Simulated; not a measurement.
Mo III, configuration [Kr] 4d4.

All-electron calculation, scalar-relativistic Kohn-Sham, LDA (Slater exchange, Perdew-Wang correlation), spin-unpolarised, spherical densities, finite nucleus; Fermi nuclear charge, rms radius 4.4091 fm. Program: a radial shooting solver on a logarithmic mesh with Libxc functionals.

Energy parts (eV):
| part | energy |
|---|---|
| total | -110029.832 |
| kinetic | 113414.494 |
| electron-nucleus | -264551.175 |
| Hartree | 44336.686 |
| exchange-correlation | -3229.837 |

Orbitals (lengths in bohr, moments of r in powers of bohr):
orbital  occ.  eigenvalue (eV)   <1/r>     <r^2>
1s          2        -19813.22   43.50  0.001672
2s          2        -2815.096   9.792   0.02791
2p          6        -2520.584   9.528   0.02195
3s          2        -494.0854   3.360    0.2116
3p          6        -397.5693   3.199    0.2164
3d         10        -239.9873   2.968    0.2077
4s          2         -82.8723   1.239     1.378
4p          6         -56.8990   1.098     1.724
4d          4         -21.0575  0.7688     3.562
5s          0         -17.9979  0.4450     9.434
5p          0         -12.8190  0.3710     13.48

The highest occupied level is 4d at -21.057 eV. The electron density at the nucleus is 9.226e+04 e/bohr^3 (large components only).

Cost: the calculation behind this took 0.13 s of wall time on one thread (processor not recorded).
